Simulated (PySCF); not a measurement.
C$_{2}$H$_{7}$AlCl$_{2}$O, singlet, geometry from GFN2-xTB (such geometries of metal compounds can be far from the true shape); CASSCF(8,8)/STO-3G run with PySCF.

Input for PySCF:
```python
from pyscf import gto, scf, mcscf
import numpy

mol = gto.M(
    atom='''
Al   -0.119459   -0.134605    0.448806
Cl    0.474307    1.611236    1.377929
Cl    1.306110   -1.534358   -0.050960
C    -1.952301   -0.822762    0.856028
H    -2.700935   -0.033277    0.946448
H    -1.973573   -1.361887    1.805612
H    -2.325338   -1.528296    0.110489
C    -0.673882    0.148893   -2.603832
O    -0.417167    0.721470   -1.330208
H    -1.674717    0.410877   -2.952268
H    -0.605081   -0.928869   -2.474213
H     0.072018    0.471791   -3.332118
H    -0.412061    1.684058   -1.368414
''',
    basis='sto-3g',
    charge=0,
    spin=0,
    verbose=4,
)

mf = scf.RHF(mol)
mf.kernel()
mc = mcscf.CASSCF(mf, 8, 8)
mc.fix_spin_(ss=0.0)
mc.kernel()
occ = numpy.linalg.eigvalsh(mc.fcisolver.make_rdm1(mc.ci, mc.ncas, mc.nelecas))[::-1]
ss = mc.fcisolver.spin_square(mc.ci, mc.ncas, mc.nelecas)[0]
print('natural occupations', occ.round(4), ' <S^2>', round(ss, 4))
```

It wrote (shortened):

```
PySCF version 2.14.0

[INPUT] verbose = 4
[INPUT] num. atoms = 13
[INPUT] num. electrons = 74
[INPUT] charge = 0
[INPUT] spin (= nelec alpha-beta = 2S) = 0
[INPUT] symmetry False subgroup None
[INPUT] Mole.unit = angstrom
[INPUT] Symbol           X                Y                Z      unit          X                Y                Z       unit  Magmom
[...]
nuclear repulsion = 445.342688682631
number of shells = 31
number of NR pGTOs = 147
number of NR cGTOs = 49
basis = sto-3g
ecp = {}

******** <class 'pyscf.scf.hf.RHF'> ********
method = RHF
initial guess = minao
damping factor = 0
level_shift factor = 0
DIIS = <class 'pyscf.scf.diis.CDIIS'>
diis_start_cycle = 1
diis_space = 8
diis_damp = 0
SCF conv_tol = 1e-09
SCF conv_tol_grad = None
SCF max_cycles = 50
direct_scf = True
direct_scf_tol = 1e-13
Set gradient conv threshold to 3.16228e-05
Initial guess from minao.
init E= -1300.83220180204
[...]
cycle= 1 E= -1301.08500492732  delta_E= -0.253  |g|=  0.4  |ddm|= 3.96
[...]
cycle= 2 E= -1301.15177412202  delta_E= -0.0668  |g|= 0.0954  |ddm|= 0.733
[...]
cycle= 3 E= -1301.1553583442  delta_E= -0.00358  |g|= 0.0244  |ddm|= 0.159
[...]
cycle= 4 E= -1301.15571151663  delta_E= -0.000353  |g|= 0.00317  |ddm|= 0.0609
[...]
cycle= 5 E= -1301.15571771605  delta_E= -6.2e-06  |g|= 0.000708  |ddm|= 0.00803
[...]
cycle= 6 E= -1301.15571804759  delta_E= -3.32e-07  |g|= 0.000106  |ddm|= 0.00186
[...]
cycle= 7 E= -1301.15571805515  delta_E= -7.56e-09  |g|= 1.45e-05  |ddm|= 0.000292
[...]
cycle= 8 E= -1301.15571805527  delta_E= -1.18e-10  |g|= 3.44e-06  |ddm|= 3.5e-05
[...]
Extra cycle  E= -1301.15571805527  delta_E= -5.46e-12  |g|= 1.11e-06  |ddm|= 6.27e-06
converged SCF energy = -1301.15571805527

******** <class 'pyscf.mcscf.mc1step.CASSCF'> ********
CAS (4e+4e, 8o), ncore = 33, nvir = 8
max_cycle_macro = 50
max_cycle_micro = 4
conv_tol = 1e-07
conv_tol_grad = None
orbital rotation max_stepsize = 0.02
orbital rotation threshold for CI restart = 0.01
augmented hessian ah_max_cycle = 30
augmented hessian ah_conv_tol = 1e-12
augmented hessian ah_linear dependence = 1e-14
augmented hessian ah_level shift = 1e-08
augmented hessian ah_start_tol = 2.5
augmented hessian ah_start_cycle = 3
augmented hessian ah_grad_trust_region = 3
kf_trust_region = 3
kf_interval = 4
ci_response_space = 4
ci_grad_trust_region = 3
with_dep4 0
natorb = False
canonicalization = True
sorting_mo_energy = False
ao2mo_level = 2
internal_rotation = False
******** <class 'pyscf.fci.addons.SpinPenaltyFCISolver'> ********
max. cycles = 50
conv_tol = 1e-08
davidson only = True
linear dependence = 1e-12
level shift = 0.001
max iter space = 12
nroots = 1
pspace_size = 400
spin = None
CASCI E = -1301.15762211837  S^2 = 0.0000000
Set conv_tol_grad to 0.000316228
macro iter   1 ( 21 JK    4 micro), CASSCF E = -1301.16022621825  dE = -2.60409989e-03  S^2 = 0.0000000
               |grad[o]|=0.0038  |grad[c]|=0.0116  |ddm|=0.0252  |maxRot[o]|=0.218
macro iter   2 ( 21 JK    4 micro), CASSCF E = -1301.16625109411  dE = -6.02487586e-03  S^2 = 0.0000000
               |grad[o]|=0.00808  |grad[c]|=0.0142  |ddm|=0.0174  |maxRot[o]|=0.306
macro iter   3 ( 12 JK    3 micro), CASSCF E = -1301.16872748639  dE = -2.47639228e-03  S^2 = 0.0000000
               |grad[o]|=0.00936  |grad[c]|=0.00877  |ddm|=0.0103  |maxRot[o]|=0.107
macro iter   4 ( 12 JK    3 micro), CASSCF E = -1301.16974667917  dE = -1.01919278e-03  S^2 = 0.0000000
               |grad[o]|=0.0069  |grad[c]|=0.00752  |ddm|=0.0171  |maxRot[o]|=0.109
macro iter   5 ( 12 JK    3 micro), CASSCF E = -1301.17078575839  dE = -1.03907922e-03  S^2 = 0.0000000
               |grad[o]|=0.00623  |grad[c]|=0.0115  |ddm|=0.0242  |maxRot[o]|=0.0988
macro iter   6 ( 12 JK    3 micro), CASSCF E = -1301.17216340377  dE = -1.37764537e-03  S^2 = 0.0000000
               |grad[o]|=0.00648  |grad[c]|=0.00824  |ddm|=0.019  |maxRot[o]|=0.101
macro iter   7 ( 12 JK    3 micro), CASSCF E = -1301.17371010577  dE = -1.54670200e-03  S^2 = 0.0000000
               |grad[o]|=0.00714  |grad[c]|=0.0276  |ddm|=0.005  |maxRot[o]|=0.119
macro iter   8 ( 17 JK    4 micro), CASSCF E = -1301.17506796549  dE = -1.35785972e-03  S^2 = 0.0000000
               |grad[o]|=0.00799  |grad[c]|=0.0265  |ddm|=0.0123  |maxRot[o]|=0.113
macro iter   9 ( 21 JK    4 micro), CASSCF E = -1301.17622676934  dE = -1.15880385e-03  S^2 = 0.0000000
               |grad[o]|=0.00853  |grad[c]|=0.0112  |ddm|=0.0102  |maxRot[o]|=0.183
macro iter  10 (  7 JK    2 micro), CASSCF E = -1301.17740318817  dE = -1.17641883e-03  S^2 = 0.0000000
               |grad[o]|=0.00685  |grad[c]|=0.00339  |ddm|=0.00777  |maxRot[o]|=0.0691
macro iter  11 ( 21 JK    4 micro), CASSCF E = -1301.18020866940  dE = -2.80548123e-03  S^2 = 0.0000000
               |grad[o]|=0.00678  |grad[c]|=0.0175  |ddm|=0.0417  |maxRot[o]|=0.237
macro iter  12 ( 21 JK    4 micro), CASSCF E = -1301.18644046391  dE = -6.23179451e-03  S^2 = 0.0000000
               |grad[o]|=0.00873  |grad[c]|= 0.02  |ddm|=0.0208  |maxRot[o]|=0.276
macro iter  13 ( 21 JK    4 micro), CASSCF E = -1301.19217064144  dE = -5.73017753e-03  S^2 = 0.0000000
               |grad[o]|=0.0136  |grad[c]|=0.0507  |ddm|=0.0544  |maxRot[o]|=0.225
macro iter  14 (  7 JK    2 micro), CASSCF E = -1301.19606894216  dE = -3.89830072e-03  S^2 = 0.0000000
               |grad[o]|=0.0185  |grad[c]|=0.0161  |ddm|=0.00731  |maxRot[o]|=0.0695
macro iter  15 (  7 JK    2 micro), CASSCF E = -1301.19842321655  dE = -2.35427439e-03  S^2 = 0.0000000
               |grad[o]|=0.013  |grad[c]|=0.0109  |ddm|=0.00561  |maxRot[o]|=0.0695
macro iter  16 ( 17 JK    4 micro), CASSCF E = -1301.19725637870  dE =  1.16683785e-03  S^2 = 0.0000000
               |grad[o]|=0.00998  |grad[c]|=0.0573  |ddm|=0.0237  |maxRot[o]|= 0.11
macro iter  17 ( 21 JK    4 micro), CASSCF E = -1301.19766576219  dE = -4.09383488e-04  S^2 = 0.0000000
               |grad[o]|=0.0076  |grad[c]|=0.0082  |ddm|=0.000986  |maxRot[o]|=0.0358
macro iter  18 (  7 JK    2 micro), CASSCF E = -1301.19859606319  dE = -9.30301005e-04  S^2 = 0.0000000
               |grad[o]|=0.00653  |grad[c]|=0.0117  |ddm|=0.00244  |maxRot[o]|=0.0329
macro iter  19 (  7 JK    2 micro), CASSCF E = -1301.19961031412  dE = -1.01425093e-03  S^2 = 0.0000000
               |grad[o]|=0.0063  |grad[c]|=0.00817  |ddm|=0.00301  |maxRot[o]|=0.0517
macro iter  20 (  7 JK    2 micro), CASSCF E = -1301.20066330118  dE = -1.05298707e-03  S^2 = 0.0000000
               |grad[o]|=0.00701  |grad[c]|=0.00333  |ddm|=0.00396  |maxRot[o]|=0.0601
macro iter  21 ( 17 JK    4 micro), CASSCF E = -1301.19972938635  dE =  9.33914828e-04  S^2 = 0.0000000
               |grad[o]|=0.00778  |grad[c]|=0.0179  |ddm|=0.00807  |maxRot[o]|=0.102
macro iter  22 ( 21 JK    4 micro), CASSCF E = -1301.20095894924  dE = -1.22956289e-03  S^2 = 0.0000000
               |grad[o]|=0.00767  |grad[c]|=0.00563  |ddm|=0.00496  |maxRot[o]|=0.0859
macro iter  23 ( 21 JK    4 micro), CASSCF E = -1301.20419574970  dE = -3.23680045e-03  S^2 = 0.0000000
               |grad[o]|=0.00854  |grad[c]|=0.0193  |ddm|=0.0193  |maxRot[o]|=0.167
macro iter  24 ( 21 JK    4 micro), CASSCF E = -1301.20948334178  dE = -5.28759208e-03  S^2 = 0.0000000
               |grad[o]|=0.0117  |grad[c]|=0.0288  |ddm|=0.0195  |maxRot[o]|=0.222
macro iter  25 ( 17 JK    4 micro), CASSCF E = -1301.21349541918  dE = -4.01207740e-03  S^2 = 0.0000000
               |grad[o]|=0.0148  |grad[c]|=0.0194  |ddm|=0.0142  |maxRot[o]|=0.124
macro iter  26 (  7 JK    2 micro), CASSCF E = -1301.21488115965  dE = -1.38574047e-03  S^2 = 0.0000000
               |grad[o]|=0.00976  |grad[c]|=0.00274  |ddm|=0.00375  |maxRot[o]|=0.0645
macro iter  27 (  7 JK    2 micro), CASSCF E = -1301.21599617537  dE = -1.11501572e-03  S^2 = 0.0000000
               |grad[o]|=0.00778  |grad[c]|=0.00202  |ddm|=0.00463  |maxRot[o]|=0.0671
macro iter  28 (  7 JK    2 micro), CASSCF E = -1301.21680125529  dE = -8.05079917e-04  S^2 = 0.0000000
               |grad[o]|=0.00671  |grad[c]|=0.00301  |ddm|=0.00546  |maxRot[o]|=0.0685
macro iter  29 ( 17 JK    4 micro), CASSCF E = -1301.21708222983  dE = -2.80974541e-04  S^2 = 0.0000000
               |grad[o]|=0.00509  |grad[c]|=0.00397  |ddm|=0.00175  |maxRot[o]|=0.0444
macro iter  30 ( 13 JK    4 micro), CASSCF E = -1301.21664436062  dE =  4.37869206e-04  S^2 = 0.0000000
               |grad[o]|=0.00144  |grad[c]|=0.0092  |ddm|=0.00273  |maxRot[o]|=0.0755
macro iter  31 ( 21 JK    4 micro), CASSCF E = -1301.21676413946  dE = -1.19778834e-04  S^2 = 0.0000000
               |grad[o]|=0.00359  |grad[c]|=0.003  |ddm|=0.00168  |maxRot[o]|=0.0191
macro iter  32 ( 21 JK    4 micro), CASSCF E = -1301.21677098080  dE = -6.84134739e-06  S^2 = 0.0000000
               |grad[o]|=0.00287  |grad[c]|=0.005  |ddm|=0.00157  |maxRot[o]|=0.0103
macro iter  33 (  7 JK    2 micro), CASSCF E = -1301.21706421997  dE = -2.93239167e-04  S^2 = 0.0000000
               |grad[o]|=0.00283  |grad[c]|=0.00173  |ddm|=0.00236  |maxRot[o]|=0.0517
macro iter  34 ( 14 JK    4 micro), CASSCF E = -1301.21655914262  dE =  5.05077347e-04  S^2 = 0.0000000
               |grad[o]|=0.00159  |grad[c]|=0.00998  |ddm|=0.00309  |maxRot[o]|=0.0772
macro iter  35 ( 12 JK    3 micro), CASSCF E = -1301.21686778131  dE = -3.08638685e-04  S^2 = 0.0000000
               |grad[o]|=0.00384  |grad[c]|=0.000758  |ddm|=0.00168  |maxRot[o]|=0.0387
macro iter  36 ( 21 JK    4 micro), CASSCF E = -1301.21686994143  dE = -2.16012108e-06  S^2 = 0.0000000
               |grad[o]|=0.00248  |grad[c]|=0.0041  |ddm|=0.00162  |maxRot[o]|=0.00118
macro iter  37 (  7 JK    2 micro), CASSCF E = -1301.21710130688  dE = -2.31365451e-04  S^2 = 0.0000000
               |grad[o]|=0.00248  |grad[c]|=0.00175  |ddm|=0.00218  |maxRot[o]|=0.0498
macro iter  38 ( 15 JK    4 micro), CASSCF E = -1301.21687633470  dE =  2.24972175e-04  S^2 = 0.0000000
               |grad[o]|=0.00121  |grad[c]|=0.000749  |ddm|=0.000706  |maxRot[o]|=0.0484
macro iter  39 ( 11 JK    3 micro), CASSCF E = -1301.21701748047  dE = -1.41145765e-04  S^2 = 0.0000000
               |grad[o]|=0.00257  |grad[c]|=0.000477  |ddm|=0.00105  |maxRot[o]|=0.0248
macro iter  40 (  7 JK    2 micro), CASSCF E = -1301.21712844443  dE = -1.10963958e-04  S^2 = 0.0000000
               |grad[o]|=0.00175  |grad[c]|=0.00115  |ddm|=0.00139  |maxRot[o]|=0.0352
macro iter  41 ( 11 JK    4 micro), CASSCF E = -1301.21713004358  dE = -1.59915521e-06  S^2 = 0.0000000
               |grad[o]|=0.000725  |grad[c]|=0.000725  |ddm|=0.000494  |maxRot[o]|=0.00223
macro iter  42 (  3 JK    1 micro), CASSCF E = -1301.21714091913  dE = -1.08755435e-05  S^2 = 0.0000000
               |grad[o]|=0.000555  |grad[c]|=0.000738  |ddm|=0.000237  |maxRot[o]|=0.0146
macro iter  43 (  3 JK    1 micro), CASSCF E = -1301.21714094707  dE = -2.79401320e-08  S^2 = 0.0000000
               |grad[o]|=8.33e-05  |grad[c]|=6.06e-05  |ddm|=5.02e-05  |maxRot[o]|=0.000495
1-step CASSCF converged in  43 macro (584 JK 135 micro) steps
CASSCF canonicalization
Density matrix diagonal elements [1.9804196  1.9760343  1.99054637 1.97722129 0.02330219 0.02235204
 0.02248368 0.00764053]
CASSCF energy = -1301.21714094707
CASCI E = -1301.21714094707  E(CI) = -13.5376260657656  S^2 = 0.0000000
natural occupations [1.9917 1.9804 1.9772 1.9757 0.0235 0.0223 0.0219 0.0074]  <S^2> 0.0
```
